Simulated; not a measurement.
The gradient vanishes at this geometry of arsine.

```xyz
4

As    -0.3538     0.0303     0.0418
H     -0.5165    -1.6307     0.2451
H     -0.2788     1.6987    -0.1511
H      1.1490    -0.0982    -0.1358
```
Charge 0, spin multiplicity 3.

Task: A frequency calculation with B3LYP (VWN5)/def2-TZVP, unrestricted follows. What does it show?

Result: Minimum. Modes (cm⁻¹): 671, 780, 855, 999, 1578, 2218. At this level the state lies 73.5 kcal/mol above the end found at multiplicity 1. At this point <S²> = 2.01.
